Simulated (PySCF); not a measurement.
Distorted geometries of [Eu(MeOH)2]3+

[Eu(MeOH)2]3+ (singlet in the valence; each metal's 4f electrons, 6 of them, lie in its core potential, out of spins and levels). PySCF 2.14.0, RKS TPSS, Eu lcecp-1-SVP with ECP52, O def2-SVP, H def2-SVP, C def2-SVP; non-relativistic Hamiltonian with scalar-relativistic core potentials where named; density fitting; no spin-orbit coupling. Relaxed geometry:

```xyz
13

Eu    1.2517    0.0000    0.0000
O     0.0496    0.4358    1.7956
H    -0.9428    0.3822    1.8286
C     0.4627    0.8813    3.2590
H     0.0503    0.1035    3.9193
H     1.5622    0.9078    3.2639
H     0.0083    1.8743    3.3930
O     0.0496   -0.4358   -1.7956
H    -0.9428   -0.3822   -1.8286
C     0.4627   -0.8813   -3.2590
H     0.0503   -0.1035   -3.9193
H     1.5622   -0.9078   -3.2639
H     0.0083   -1.8743   -3.3930
```

Problem. Order these distorted geometries by energy above the relaxed one, lowest first.
A.
```xyz
13

Eu    1.1019    0.0460    0.0097
O    -0.0077    0.3553    1.8469
H    -0.8300    0.3246    1.8363
C     0.4490    1.2062    3.2835
H     0.0858    0.0032    3.8611
H     1.3492    0.9244    3.3297
H     0.0753    1.9023    3.3873
O     0.0551   -0.4082   -1.9106
H    -0.8708   -0.1852   -1.9305
C     0.4121   -1.0854   -3.3682
H     0.2697   -0.3096   -3.8235
H     1.5643   -0.9169   -3.0225
H    -0.0216   -1.8566   -3.4991
```
B.
```xyz
13

Eu    1.2491   -0.0236   -0.0293
O     0.0644    0.4341    1.7994
H    -0.9692    0.3714    1.8308
C     0.4548    0.8706    3.2772
H     0.0173    0.1416    3.8949
H     1.5857    0.9132    3.2382
H     0.0508    1.9111    3.4060
O     0.0591   -0.4577   -1.8054
H    -0.9518   -0.3915   -1.8070
C     0.4492   -0.9452   -3.2425
H     0.0709   -0.0644   -3.9213
H     1.6042   -0.9073   -3.2566
H    -0.0521   -1.8522   -3.3843
```
C.
```xyz
13

Eu    1.1088    0.0952    0.2524
O     0.2842    0.5000    1.8707
H    -0.7439    0.1494    2.1708
C     0.3849    0.9316    2.8460
H    -0.1764   -0.0208    3.9732
H     1.5151    1.1206    3.3462
H     0.0538    1.7871    3.6694
O     0.0344   -0.3149   -1.8573
H    -0.8348   -0.2496   -2.1414
C     0.1772   -0.6701   -3.3952
H    -0.0561   -0.2897   -3.9493
H     1.6861   -1.1149   -3.1263
H     0.1991   -1.9238   -3.6593
```

Solution. B (0.37 eV), A (9.16 eV), C (21.14 eV).

Problem. Which forces (eV/Å) act in the one that lies 21.14 eV up?

Solution. 
```
Eu    4.78  -2.58 -10.76
O   -11.66 -10.77 -22.10
H     0.55  -0.21  -1.65
C     7.40  13.12  40.76
H     1.29   1.64  -2.41
H    -1.59  -0.89  -1.75
H    -1.13  -0.49  -3.37
O     2.27  -0.12  -0.79
H    -5.05   0.86   0.90
C    23.17 -32.91  36.69
H   -15.30  27.01 -35.04
H    -3.30   2.03  -1.84
H    -1.43   3.32   1.35
```
Forces carry noise of the integration grid, about 0.01 to 0.03 eV/Å.

No frequency check is given that shows the relaxed geometry to be a minimum. An lcecp potential fixes the number of 4f electrons, so in runs with it no electron can move into or out of that shell.

Time and hardware: 4 timed runs behind this (inputs of 13 atoms) took 11 s to 12 min of wall time each, on 2 threads of Arm Neoverse V1. The hosts were shared with other jobs, which can slow a run.
